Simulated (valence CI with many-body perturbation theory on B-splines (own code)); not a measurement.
## Md95+ in brief

Calculated by relativistic CI+MBPT: four valence electrons over a frozen Dirac-Fock core [He], a basis of 11 s, 11 p, 10 d, 8 f, 5 g, 2 h functions for each j, with the one-electron correlation potential Σ1 (screened to all orders), the two-electron term Σ2, the three-electron term Σ3, Breit, model QED; selected single and double excitations, second order for the rest, scaled by the run's own slope (own B-spline code, finite nucleus).

The last digits are not significant, and no measured levels were compared; by estimate large intervals hold to a few tenths of a per cent, small ones and those within an open d or f shell to about a per cent. Among the levels kept, up to 1000 cm⁻¹ of a level comes from second order outside the variational space, and about a tenth of that is noise between levels of different J, which matters for small intervals.

Levels are named by their leading jj configuration (3d3/2^4 stands for four electrons in 3d with j = 3/2), which in mixed levels can hold well under half, so a name can repeat and another be missing.

Rates and lifetimes use the calculated energies. Strong lines usually hold to 10 to 20 %, long lifetimes can be off by a factor of two.

Question: What is the ground level?

Answer: (2s^2 2p1/2^2) J=0, composition 67 % 2s²2p² ³P + 33 % 2s²2p² ¹S.

Question: Where does the other parity begin?

Answer: At (2s 2p1/2^2 2p3/2) J=2, 508.4 Ry.

Question: Among levels below 2472.0 Ry, which E1 lines absorb most strongly from the ground level?

Answer: to (2s^2 2p1/2 3d3/2) J=1 at 0.04986 nm, f = 0.887; to (2s 2p1/2^2 2p3/2) J=1 at 0.1757 nm, f = 0.489; to (2s 2p1/2^2 3p1/2) J=1 at 0.05318 nm, f = 0.282.

Question: How well does LS coupling describe the low levels?

Answer: Among the lowest 20 levels the leading LS term, summed over configurations, holds 69 % on average. For single configurations the figures are 69 % in LS and 100 % in jj coupling. Terms mix most in the J = 1 level at 518.6 Ry, where the leading one holds 32 %.

Question: Name the longest-lived excited levels whose lifetime is computed, and their main decay.

Answer: (2s^2 2p1/2 2p3/2) J=2 at 471.5 Ry lives 31.9 ps, mostly by E2 to (2s^2 2p1/2^2) J=0; (2s 2p1/2^2 2p3/2) J=2 at 508.4 Ry lives 12.8 ps, mostly by E1 to (2s^2 2p1/2 2p3/2) J=1.

Question: What is the ionisation energy?

Answer: 39455 eV; NIST lists 39500 ± 400 eV (theoretical).

Cost: the calculation behind this took 76 s of wall time on one thread of AMD EPYC 7R43 (Zen 3). The host was shared with other jobs.
